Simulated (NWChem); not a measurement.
```csv
,SMILES,formula,geometry optimised at
A,FC=C=CF,C3H2F2,PBE0/def2-SVP
B,C=C(I)I,C2H2I2,PBE0/def2-SVP
C,[OH][Sb]([OH])[F],SbH2O2F,PBE0/def2-SVP
D,C[O][Ge][SH],"CH4GeOS, singlet",PBE-D3(BJ)/def2-SVP
```

Task: Rank by dipole moment, lowest first, as NWChem gives it at MPW1K/def2-SVP; def2 core potentials past Kr. Flexible species stand in one conformer each, which need not be the lowest.

Result: C (0.80 D), B (1.12 D), A (1.77 D), D (2.48 D)
